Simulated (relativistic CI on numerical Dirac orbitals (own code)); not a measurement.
# What each ingredient does to the levels of Og⁷²⁺

Base calculation: Dirac-Coulomb-Breit CI, separate exchange-only KLI orbitals for each configuration, a model potential for QED, unscaled Slater integrals.

Configuration list (outside the closed core [Ar] 3d10): 4s²4p⁶4d¹⁰, 4s²4p⁶4d⁹4f, 4s²4p⁵4d¹⁰4f, 4s²4p⁶4d⁹5s, 4s4p⁶4d¹⁰4f, 4s²4p⁶4d⁹5p, 4s²4p⁶4d⁹5d, 4s²4p⁵4d¹⁰5s, 4s²4p⁶4d⁹5f, 4s²4p⁶4d⁹5g, 4s²4p⁵4d¹⁰5p, 4s²4p⁶4d⁹6s, 4s²4p⁵4d¹⁰5d, 4s²4p⁶4d⁹6p, 4s4p⁶4d¹⁰5s, 4s²4p⁶4d⁹6d, 4s²4p⁵4d¹⁰5f, 4p⁶4d¹⁰4f², 4p⁶4d⁹4f³, 4p⁵4d¹⁰4f³, 4p⁶4d⁹4f²5s, 4p⁶4d⁹4f²5p, 4p⁶4d⁹4f²5d. Double excitations out of closed p, d and f shells are left out; levels of such configurations are missing from the list, as are those of other unlisted configurations, and high levels can miss mixing partners. These lack a partner that the ground configuration has and come out too high: 4s²4p⁵4d¹⁰5s, 4s²4p⁶4d⁹5f, 4s²4p⁶4d⁹5g, 4s²4p⁵4d¹⁰5p, 4s²4p⁶4d⁹6s.

The lowest level and the first level of each name with at least 55 % of one term (blank where a level has no safe partner in the second run):

```tsv
Level	Base (eV)	Shift (eV)
4s²4p⁶4d¹⁰ ¹S0	0.00	0.00
4s²4p⁶4d⁹4f ³P°0	406.32	+2.64
4s²4p⁶4d⁹4f ³P°1	414.19	+2.64
4s²4p⁶4d⁹4f ³H°6	477.90	+2.64
4s²4p⁶4d⁹4f ³F°4	488.23	+2.64
4s²4p⁶4d⁹4f ³G°5	491.50	+2.64
4s²4p⁶4d⁹4f ³H°4	611.87	+2.64
4s²4p⁶4d⁹4f ³G°3	626.57	+2.64
4s²4p⁶4d⁹4f ¹P°1	667.04	+2.64
4s²4p⁵4d¹⁰4f ³D1	1001.98	+2.81
4s²4p⁵4d¹⁰4f ³G5	1069.06	+2.81
4s²4p⁵4d¹⁰4f ³F4	1081.94	+2.81
4s²4p⁵4d¹⁰4f ¹D2	1082.93	+2.81
4s²4p⁶4d⁹5s ³D3	1348.99	+1.78
```

At this charge energies of transitions that change n are usually good to better than 1 %, and those within a shell (Δn = 0) to a few per cent.

Task: One thing was changed in a second run, which moved the levels as shown. Which?
A. non-relativistic limit
B. P86 correlation estimate
C. configuration mixing switched off
D. QED terms removed
E. Breit term removed

Result: B. P86 correlation estimate. A correlation estimate moves all levels of a configuration together before mixing; mixed levels move by a weighted share.

LS names give the leading component of a level, which can be under half, so a name can repeat, a term be missing and a line seem to break the LS rules.

Cost: of two timed runs behind this, the shorter took 4.2 s of wall time and the longer 4.3 s, on one thread of Arm Neoverse V1. The hosts were shared with other jobs, which can slow a run.
